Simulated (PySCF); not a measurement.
CF₃ (SMILES F[C](F)F), doublet, at a GFN2-xTB geometry; M062X/6-31+G*, IEF-PCM(methanol) (PySCF).

The PySCF input:
```python
from pyscf import gto, scf, dft, solvent

mol = gto.M(
    atom='''
C     0.005522   -0.002982    0.309121
F    -0.016956    1.265312   -0.056212
F     1.101734   -0.617850   -0.094364
F    -1.088460   -0.645474   -0.055505
''',
    basis='6-31+g*',
    charge=0,
    spin=1,
    verbose=4,
)

mf = dft.UKS(mol)
mf.xc = 'm062x'
mf = mf.PCM()
mf.with_solvent.method = 'IEF-PCM'
mf.with_solvent.eps = 32.613
mf.with_solvent.r_probe = 0.5
mf.kernel()
mf.analyze()
```

Question: What does PySCF print? Leave out banner, timings and long lists.

Answer: 
```
PySCF version 2.14.0

[INPUT] verbose = 4
[INPUT] num. atoms = 4
[INPUT] num. electrons = 33
[INPUT] charge = 0
[INPUT] spin (= nelec alpha-beta = 2S) = 1
[INPUT] symmetry False subgroup None
[INPUT] Mole.unit = angstrom
[INPUT] Symbol           X                Y                Z      unit          X                Y                Z       unit  Magmom
[...]
nuclear repulsion = 123.639611358929
number of shells = 32
number of NR pGTOs = 124
number of NR cGTOs = 72
basis = 6-31+g*
ecp = {}

******** <class 'pyscf.solvent._attach_solvent.PCMUKS'> ********
method = PCMUKS
initial guess = minao
damping factor = 0
level_shift factor = 0
DIIS = <class 'pyscf.scf.diis.CDIIS'>
diis_start_cycle = 1
diis_space = 8
diis_damp = 0
SCF conv_tol = 1e-09
SCF conv_tol_grad = None
SCF max_cycles = 50
direct_scf = True
direct_scf_tol = 1e-13
number electrons alpha = 17  beta = 16
XC library pyscf.dft.libxc version 7.1.2
    S. Lehtola, C. Steigemann, M. J. T. Oliveira, and M. A. L. Marques,  SoftwareX 7, 1–5 (2018)
XC functionals = m062x
    Y. Zhao and D. G. Truhlar,  Theor. Chem. Acc. 120, 215 (2008)
    Y. Zhao and D. G. Truhlar,  Theor. Chem. Acc. 120, 215 (2008)
radial grids:
    Treutler-Ahlrichs [JCP 102, 346 (1995); DOI:10.1063/1.469408] (M4) radial grids

becke partition: Becke, JCP 88, 2547 (1988); DOI:10.1063/1.454033
pruning grids: <function nwchem_prune>
grids dens level: 3
symmetrized grids: False
atomic radii adjust function: <function treutler_atomic_radii_adjust>
small_rho_cutoff = 0
******** <class 'pyscf.solvent.pcm.PCM'> (In testing) ********

WARN: PCM is an experimental feature. It is still in testing.
Features and APIs may be changed in the future.

lebedev_order = 29 (302 grids per sphere)
eps = 32.613
frozen = False
Set gradient conv threshold to 3.16228e-05
tot grids = 56904
PCM E_diel = -7.69284799362691e-06
Solvent Energy = -7.69284799362691e-06
init E= -338.023696925981

PCM E_diel = -0.00122534004285916
Solvent Energy = -0.00122534004285916
cycle= 1 E= -337.336028434909  delta_E= 0.688  |g|= 0.529  |ddm|=  1.6
PCM E_diel = -0.000194458452328087
Solvent Energy = -0.000194458452328087
cycle= 2 E= -337.331890888607  delta_E= 0.00414  |g|= 0.607  |ddm|= 0.777
PCM E_diel = -0.00023054095560359
Solvent Energy = -0.00023054095560359
cycle= 3 E= -337.454759793675  delta_E= -0.123  |g|= 0.0492  |ddm|= 0.347
PCM E_diel = -0.000280246422946161
Solvent Energy = -0.000280246422946161
[...]
converged SCF energy = -337.456258025211  <S^2> = 0.75269362  2S+1 = 2.0026918
Total Energy =                        -337.456258025210673
[...]
spin_pop of  1 F 4s        0.00104
spin_pop of  1 F 2px      -0.00188
spin_pop of  1 F 2py      -0.00863
spin_pop of  1 F 2pz       0.06384
spin_pop of  1 F 3px       0.00011
spin_pop of  1 F 3py       0.00032
spin_pop of  1 F 3pz       0.00196
spin_pop of  1 F 4px       0.00001
spin_pop of  1 F 4py       0.00023
spin_pop of  1 F 4pz       0.00013
spin_pop of  1 F 3dxy      0.00000
spin_pop of  1 F 3dyz     -0.00018
spin_pop of  1 F 3dz^2     0.00007
spin_pop of  1 F 3dxz      0.00000
spin_pop of  1 F 3dx2-y2    0.00007
spin_pop of  2 F 1s       -0.00000
spin_pop of  2 F 2s        0.00251
spin_pop of  2 F 3s        0.00033
spin_pop of  2 F 4s        0.00104
spin_pop of  2 F 2px      -0.00755
spin_pop of  2 F 2py      -0.00367
spin_pop of  2 F 2pz       0.06455
spin_pop of  2 F 3px       0.00030
spin_pop of  2 F 3py       0.00017
spin_pop of  2 F 3pz       0.00192
spin_pop of  2 F 4px       0.00016
spin_pop of  2 F 4py       0.00006
spin_pop of  2 F 4pz       0.00014
spin_pop of  2 F 3dxy      0.00005
spin_pop of  2 F 3dyz     -0.00004
spin_pop of  2 F 3dz^2     0.00006
spin_pop of  2 F 3dxz     -0.00012
spin_pop of  2 F 3dx2-y2    0.00002
spin_pop of  3 F 1s       -0.00000
spin_pop of  3 F 2s        0.00251
spin_pop of  3 F 3s        0.00033
spin_pop of  3 F 4s        0.00104
spin_pop of  3 F 2px      -0.00667
spin_pop of  3 F 2py      -0.00384
spin_pop of  3 F 2pz       0.06384
spin_pop of  3 F 3px       0.00026
spin_pop of  3 F 3py       0.00017
spin_pop of  3 F 3pz       0.00196
spin_pop of  3 F 4px       0.00017
spin_pop of  3 F 4py       0.00006
spin_pop of  3 F 4pz       0.00013
spin_pop of  3 F 3dxy      0.00005
spin_pop of  3 F 3dyz     -0.00004
spin_pop of  3 F 3dz^2     0.00007
spin_pop of  3 F 3dxz     -0.00013
spin_pop of  3 F 3dx2-y2    0.00002
 ** Mulliken Spin Density (per atom)  **
spin density of  0 C =      0.82019
spin density of  1 F =      0.05994
spin density of  2 F =      0.05994
spin density of  3 F =      0.05994
 ** Mulliken pop alpha/beta on meta-lowdin orthogonal AOs **
 ** Mulliken pop       alpha | beta **
In total            17.00000 | 16.00000
 ** Mulliken atomic charges   ( Nelec_alpha | Nelec_beta ) **
charge of  0C =      0.71379  (     3.05320      2.23301 )
charge of  1F =     -0.23793  (     4.64893      4.58900 )
charge of  2F =     -0.23793  (     4.64894      4.58900 )
charge of  3F =     -0.23793  (     4.64893      4.58899 )
Dipole moment(X, Y, Z, Debye):  0.00766, -0.00404,  0.41277
```
